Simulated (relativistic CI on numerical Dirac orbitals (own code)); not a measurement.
Method of calculation: Dirac-Coulomb-Breit CI, separate exchange-only KLI orbitals for each configuration, model QED (radiative potential, 1s self-energy scaled to tabulated hydrogen-like ionisation energies), unscaled Slater integrals (own radial code, finite nucleus).

Configuration list (outside the closed core [Kr] 4d10 4f14): 5s²5p⁶5d³, 5s²5p⁶5d²5f, 5s²5p⁵5d⁴, 5s²5p⁶5d²6s, 5s²5p⁶5d²5g, 5s5p⁶5d⁴, 5s²5p⁵5d³5f, 5s²5p⁶5d²6p, 5s²5p⁶5d5f6s, 5s²5p⁵5d³5g, 5s5p⁶5d³5f, 5s²5p⁶5d6s6p, 5s²5p⁶5d²6d, 5s²5p⁵5d³6s, 5s²5p⁶5d5f5g, 5s5p⁶5d³5g, 5s²5p⁶5d²6f, 5s²5p⁶5d²7s, 5s²5p⁶5d5g6p, 5s²5p⁶5d²7p, 5s²5p⁶5d²6g, 5s²5p⁶5d²7d, 5s²5p⁵5d³6d, 5s²5p⁶5d5f², 5s²5p⁶5f³, 5s²5p⁶5f²6s, 5s²5p⁶5f²5g, 5s²5p⁵5d5f³, 5s²5p⁶5d6s², 5s²5p⁶5f6s², 5s²5p⁶5g6s², 5s²5p⁵5d5f6s², 5s²5p⁶5d6p², 5s²5p⁶5f6p², 5s²5p⁶6s6p², 5s²5p⁶5g6p², 5s²5p⁵5d5f6p². Double excitations out of closed p, d and f shells are left out; levels of such configurations are missing from the list, as are those of other unlisted configurations, and high levels can miss mixing partners. These lack a partner that the ground configuration has and come out too high: 5s²5p⁶5d²6p, 5s²5p⁵5d³5g, 5s5p⁶5d³5f, 5s²5p⁶5d²6d, 5s²5p⁵5d³6s.

At this charge energies of transitions that change n are usually good to better than 1 %, and those within a shell (Δn = 0) to a few per cent. Terms inside the open d or f shell come out 10 to 20 % too wide with unscaled integrals.

Outline of the computed level scheme of Bk XXVII. Lowest level of each configuration: 5s²5p⁶5d³ ⁴F3/2 at 0.000 eV; 5s²5p⁵5d⁴ ⁴P°3/2 at 116.833 eV.

Some strong electric-dipole decays among the lowest 45 levels: 5s²5p⁵5d⁴ ⁴D°1/2 → 5s²5p⁶5d³ ⁴F3/2 (3.3e+11 s⁻¹); 5s²5p⁵5d⁴ ²D°3/2 → 5s²5p⁶5d³ ⁴F3/2 (1.8e+11 s⁻¹); 5s²5p⁵5d⁴ ⁴G°5/2 → 5s²5p⁶5d³ ⁴F3/2 (1.3e+11 s⁻¹); 5s²5p⁵5d⁴ ⁴D°5/2 → 5s²5p⁶5d³ ⁴P3/2 (1.2e+10 s⁻¹); 5s²5p⁵5d⁴ ⁴D°7/2 → 5s²5p⁶5d³ ⁴F5/2 (1.1e+10 s⁻¹).

LS names give the leading component of a level, which can be under half, so a name can repeat, a term be missing and a line seem to break the LS rules.

The run behind this took 15 s on one thread of Intel Xeon Platinum 8488C (Sapphire Rapids). The host was shared, so the time is rough.
